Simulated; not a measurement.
Results of a calculation; reference values are marked as such.
All-electron atom: the nobelium ion No59+ in [Kr] 4d7 (the NIST ground configuration).

Code: a radial shooting solver on a logarithmic mesh with Libxc functionals. Model: Dirac Kohn-Sham, PBE, spin-unpolarised, spherical densities, point nucleus; open shells are shared between the two j in proportion to 2j + 1.

Energy parts (eV):
total: -927807.20
kinetic: 1245470.73
electron-nucleus: -2337053.69
Hartree: 175893.39
exchange-correlation: -12117.63

Orbitals (lengths in bohr, moments of r in powers of bohr; r(max) is where P^2 peaks):
| orbital | occ. | eigenvalue (eV) | <1/r> | <r> | r(max) |
|---|---|---|---|---|---|
| 1s1/2 | 2 | -153303.1 | 151.4 | 0.01157 | 0.006594 |
| 2s1/2 | 2 | -32472.57 | 39.24 | 0.04769 | 0.04101 |
| 2p1/2 | 2 | -31499.10 | 39.00 | 0.03801 | 0.02829 |
| 2p3/2 | 4 | -24995.43 | 25.72 | 0.04971 | 0.03864 |
| 3s1/2 | 2 | -10810.79 | 14.17 | 0.1240 | 0.1163 |
| 3p1/2 | 2 | -10383.39 | 14.01 | 0.1158 | 0.1069 |
| 3p3/2 | 4 | -8809.796 | 10.49 | 0.1358 | 0.1268 |
| 3d3/2 | 4 | -8188.107 | 10.36 | 0.1163 | 0.09660 |
| 3d5/2 | 6 | -7889.439 | 9.744 | 0.1220 | 0.1017 |
| 4s1/2 | 2 | -4927.341 | 6.547 | 0.2525 | 0.2489 |
| 4p1/2 | 2 | -4734.611 | 6.440 | 0.2476 | 0.2433 |
| 4p3/2 | 4 | -4218.420 | 5.220 | 0.2779 | 0.2753 |
| 4d3/2 | 2.8 | -3938.019 | 5.093 | 0.2650 | 0.2585 |
| 4d5/2 | 4.2 | -3839.363 | 4.873 | 0.2729 | 0.2667 |
| 5s1/2 | 0 | -2792.156 | 3.649 | 0.4371 | 0.4497 |
| 5p1/2 | 0 | -2698.867 | 3.589 | 0.4364 | 0.4493 |
| 5p3/2 | 0 | -2477.312 | 3.064 | 0.4761 | 0.4939 |

The highest occupied level is 4d5/2 at -3839.4 eV. Summed over all electrons, <r^2> = 1.560 bohr^2, which gives a Langevin (diamagnetic) susceptibility term of -1.24 x 10^-6 cm^3/mol. For comparison, the ionisation energy in NIST's Atomic Spectra Database is 3878 eV (theoretical). In exact Kohn-Sham theory the highest level is minus the ionisation energy, but local and semilocal functionals leave it too shallow, through self-interaction and a potential that decays too fast; potentials with the right tail come closer. The density falls to 0.001 e/bohr^3 at r = 0.77 bohr.

Beside tabulated values, note that spin-unpolarised runs miss the spin-polarisation part of the exchange energy of open shells.

Run time: the run behind this took 0.12 s (wall time) on one thread (processor not recorded).
